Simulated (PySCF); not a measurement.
**Which determinant of AtO lies lowest?**

Unrestricted PBE0; basis At aug-cc-pVDZ-PP with ECP60, O aug-cc-pVDZ; scalar-relativistic core potentials; PySCF 2.14. Outer shells of the fragments: At 5d10 6s2 6p5; O 2s2 2p4.

Followed along the bond (rough minima from three points):

| 2Ms+1 | unpaired | ⟨S²⟩ at the start | R at minimum (Å) | Te (eV) |
| --- | --- | --- | --- | --- |
| 2 | π ↑ | 0.76 | 2.02 | 0.00 |
| 4 | σ ↑, π ↑↑ | 3.77 | none in the scan | ≤ 1.40 |

Solutions found at the starting distance of 2.025 Å, counted from the lowest of them; the search is not exhaustive and high or unbound solutions are not listed, so other states can lie among these:

| 2Ms+1 | unpaired | term | E (eV) | ⟨S²⟩ | ⟨Lz²⟩ | μ (D) |
| --- | --- | --- | --- | --- | --- | --- |
| 2 | π ↑ | ²Π | 0.00 | 0.76 | 1.01 | -2.69 |
| 4 | σ ↑, π ↑↑ | ⁴Σ⁻ | 1.75 | 3.77 | 0.00 | -1.47 |
| 2 | σ ↓, π ↑↑ | mixed | 2.32 | 1.77 | 0.00 | -1.47 |
| 2 | σ ↑, π ↑↓ | mixed | 2.39 | 1.76 | 2.02 | -1.67 |
| 2 | σ ↑ | mixed | 3.05 | 1.39 | 2.01 | -1.75 |
| 4 | σ ↑, π ↑↑ | mixed | 3.56 | 3.76 | 2.01 | -1.66 |

A term symbol is given only where ⟨S²⟩ and ⟨Lz²⟩ are close to those of a pure state; real π, δ and φ orbitals otherwise mix terms. A positive dipole means At(−)O(+).

Spin–orbit coupling is left out, which matters for elements this heavy, above all for dissociation energies. Counting both spins, an empty level lies below a filled one in some of these solutions, because spin and occupation are held.

Run time: the PySCF run behind this (2 atoms in its input) took 8.4 s (wall time) on one thread (processor not recorded).
